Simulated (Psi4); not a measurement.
Cl$_{3}$Pb, quartet, geometry from GFN2-xTB of the parent state (such geometries of metal compounds can be far from the true shape) (a state made from the parent by changing its charge; the spin is typed, not shown lowest) (core potentials on Pb); TPSS/def2-SVP in Psi4 1.11.

Here is a job for Psi4.
```
memory 2 GB

molecule mol {
0 4
  Pb   -0.003618    0.007159    0.424086
  Cl    2.271127   -0.563430   -0.653220
  Cl   -0.648528    2.226126   -0.725219
  Cl   -1.605147   -1.697227   -0.667150
}

set basis def2-svp
set reference uks

energy('tpss')
print_variables()
```

The log (banner, timings and long lists left out):

```
   => Loading Basis Set <=

    Name: DEF2-SVP
    Role: ORBITAL
    Keyword: BASIS

    !!!  WARNING: ECP capability is in beta. Please check occupations closely.  !!!

         ---------------------------------------------------------
                                   SCF
               by Justin Turney, Rob Parrish, Andy Simmonett
                          and Daniel G. A. Smith
                              UKS Reference
         ---------------------------------------------------------

  ==> Geometry <==

    Molecular point group: c1
    Full point group: C1

    Geometry (in Angstrom), charge = 0, multiplicity = 4:

       Center              X                  Y                   Z               Mass
    ------------   -----------------  -----------------  -----------------  -----------------
         PB          -0.003163571296     0.006259637574     0.370813450686   207.976652500000
         CL           2.271581428704    -0.564329362426    -0.706492549314    34.968852682000
         CL          -0.648073571296     2.225226637574    -0.778491549314    34.968852682000
         CL          -1.604692571296    -1.698126362426    -0.720422549314    34.968852682000

  Running in c1 symmetry.

  Rotational constants: A =      0.04550  B =      0.04550  C =      0.02955 [cm^-1]
  Rotational constants: A =   1363.99551  B =   1363.99536  C =    886.03351 [MHz]
  Nuclear repulsion =  343.657320706809287

  Charge       = 0
  Multiplicity = 4
  Electrons    = 73
  Nalpha       = 38
  Nbeta        = 35

  ==> Algorithm <==

  SCF Algorithm Type is DF.
  DIIS enabled.
  MOM disabled.
  Fractional occupation disabled.
  Guess Type is SAD.
  Energy threshold   = 1.00e-06
  Density threshold  = 1.00e-06
  Integral threshold = 1.00e-12

  ==> Primary Basis <==

  Basis Set: DEF2-SVP
    Blend: DEF2-SVP
    Number of shells: 34
    Number of basis functions: 80
    Number of Cartesian functions: 85
    Spherical Harmonics?: true
    Max angular momentum: 2

  Core potential: DEF2-SVP
    Number of shells: 4
    Number of ECP primitives: 18
    Number of ECP core electrons: 60
    Max angular momentum: 3

  ==> DFT Potential <==

   => LibXC <=

    Version 7.1.2
    S. Lehtola, C. Steigemann, M. J. T. Oliveira, and M. A. L. Marques,  SoftwareX 7, 1–5 (2018) (10.1016/j.softx.2017.11.002)

   => Composite Functional: TPSS <=

    TPSS Meta-GGA XC Functional

    J. Tao, et al., Phys. Rev. Lett., 91, 146401, 2003

    Deriv               =              1
    GGA                 =           TRUE
    Meta                =           TRUE

    Exchange Hybrid     =          FALSE
    MP2 Hybrid          =          FALSE

   => Exchange Functionals <=

    1.0000   XC_MGGA_X_TPSS

   => Correlation Functionals <=

    1.0000   XC_MGGA_C_TPSS

   => LibXC Density Thresholds  <==

    XC_MGGA_C_TPSS:  1.00E-15
    XC_MGGA_X_TPSS:  1.00E-15

   => Molecular Quadrature <=

    Radial Scheme          =       TREUTLER
    Pruning Scheme         =           NONE
    Nuclear Scheme         =       TREUTLER

    Blocking Scheme        =         OCTREE
    BS radius alpha        =              1
    Pruning alpha          =              1
    Radial Points          =             75
    Spherical Points       =            302
    Total Points           =          84681
    Total Blocks           =            761
    Max Points             =            256
    Max Functions          =             73
    Weights Tolerance      =       1.00E-15

   => Loading Basis Set <=

    Name: (DEF2-SVP AUX)
    Role: JKFIT
    Keyword: DF_BASIS_SCF

  ==> Integral Setup <==

  SCF_SUBTYPE=INCORE selected. In-core MEM_DF algorithm will be used.
  Using in-core AOs.

  ==> MemDFJK: Density-Fitted J/K Matrices <==

    J tasked:                   Yes
    K tasked:                    No
    wK tasked:                   No
    Algorithm:                 Core
    Schwarz Cutoff:           1E-12
    Mask sparsity (%):       8.7500
    Fitting Condition:        1E-10

[...]
   @DF-UKS iter  70: -1572.93324643603410    1.69916e-03   1.68038e-03 ADIIS/DIIS
   @DF-UKS iter  71: -1572.93391424817491   -6.67812e-04   1.67343e-03 ADIIS/DIIS
   @DF-UKS iter  72: -1572.93396146418308   -4.72160e-05   1.68792e-03 ADIIS/DIIS
   @DF-UKS iter  73: -1572.93328425139543    6.77213e-04   1.73252e-03 ADIIS/DIIS
   @DF-UKS iter  74: -1572.93322787328452    5.63781e-05   1.74172e-03 ADIIS/DIIS
   @DF-UKS iter  75: -1572.93351259417318   -2.84721e-04   1.79825e-03 ADIIS/DIIS
   @DF-UKS iter  76: -1572.93208380421493    1.42879e-03   1.87172e-03 ADIIS/DIIS
   @DF-UKS iter  77: -1572.92080417186276    1.12796e-02   2.21936e-03 ADIIS/DIIS
   @DF-UKS iter  78: -1572.92317440890679   -2.37024e-03   2.12070e-03 ADIIS/DIIS
   @DF-UKS iter  79: -1572.93127786030982   -8.10345e-03   1.88448e-03 ADIIS/DIIS
   @DF-UKS iter  80: -1572.92822834741810    3.04951e-03   2.00926e-03 ADIIS/DIIS
   @DF-UKS iter  81: -1572.92789567708678    3.32670e-04   1.88537e-03 ADIIS/DIIS
   @DF-UKS iter  82: -1572.93177433166215   -3.87865e-03   1.75767e-03 ADIIS/DIIS
   @DF-UKS iter  83: -1572.93142864519859    3.45686e-04   1.77880e-03 ADIIS/DIIS
   @DF-UKS iter  84: -1572.93110776171102    3.20883e-04   1.78521e-03 ADIIS/DIIS
   @DF-UKS iter  85: -1572.93105983004375    4.79317e-05   1.79430e-03 ADIIS/DIIS
   @DF-UKS iter  86: -1572.93262663266637   -1.56680e-03   1.71747e-03 ADIIS/DIIS
   @DF-UKS iter  87: -1572.93340193358699   -7.75301e-04   1.79735e-03 ADIIS/DIIS
   @DF-UKS iter  88: -1572.93039154662529    3.01039e-03   1.93801e-03 ADIIS/DIIS
   @DF-UKS iter  89: -1572.93287687170709   -2.48533e-03   1.69777e-03 ADIIS/DIIS
   @DF-UKS iter  90: -1572.90446707166211    2.84098e-02   2.67682e-03 ADIIS/DIIS
   @DF-UKS iter  91: -1572.92938606293478   -2.49190e-02   1.83437e-03 ADIIS/DIIS
   @DF-UKS iter  92: -1572.93507056251019   -5.68450e-03   1.63918e-03 ADIIS/DIIS
   @DF-UKS iter  93: -1572.93377349577395    1.29707e-03   1.76802e-03 ADIIS/DIIS
   @DF-UKS iter  94: -1572.93422350838364   -4.50013e-04   1.67515e-03 ADIIS/DIIS
   @DF-UKS iter  95: -1572.93221389822929    2.00961e-03   1.74941e-03 ADIIS/DIIS
   @DF-UKS iter  96: -1572.93237119357855   -1.57295e-04   1.74499e-03 ADIIS/DIIS
   @DF-UKS iter  97: -1572.93200137178383    3.69822e-04   1.80457e-03 ADIIS/DIIS
   @DF-UKS iter  98: -1572.93603711958349   -4.03575e-03   1.71047e-03 ADIIS/DIIS
   @DF-UKS iter  99: -1572.93594474200290    9.23776e-05   1.60958e-03 ADIIS/DIIS
   @DF-UKS iter 100: -1572.91890888170224    1.70359e-02   2.30536e-03 ADIIS/DIIS

PsiException: Could not converge SCF iterations in 100 iterations.

  Failed to converge.

Traceback (most recent call last):
  File "psi4", line 375, in <module>
  File "<string>", line 25, in <module>
  File "site-packages/psi4/driver/driver.py", line 533, in energy
  File "site-packages/psi4/driver/procrouting/proc.py", line 2760, in run_scf
  File "site-packages/psi4/driver/procrouting/proc.py", line 2047, in scf_helper
  File "site-packages/psi4/driver/procrouting/scf_proc/scf_iterator.py", line 93, in scf_compute_energy
  File "site-packages/psi4/driver/procrouting/scf_proc/scf_iterator.py", line 86, in scf_compute_energy
  File "site-packages/psi4/driver/procrouting/scf_proc/scf_iterator.py", line 609, in scf_iterate

psi4.driver.p4util.exceptions.SCFConvergenceError: Could not converge SCF iterations in 100 iterations.

Printing out the relevant lines from the Psithon --> Python processed input file:
      Cl   -1.605147   -1.697227   -0.667150
    ""","mol")
    core.IO.set_default_namespace("mol")
    core.set_global_option("BASIS", "def2-svp")
    core.set_global_option("REFERENCE", "uks")
--> energy('tpss')
    print_variables()

!-------------------------------------------------------!
!                                                       !
!  Could not converge SCF iterations in 100 iterations. !
!                                                       !
!-------------------------------------------------------!
```

The run did not converge; its last values are not results.
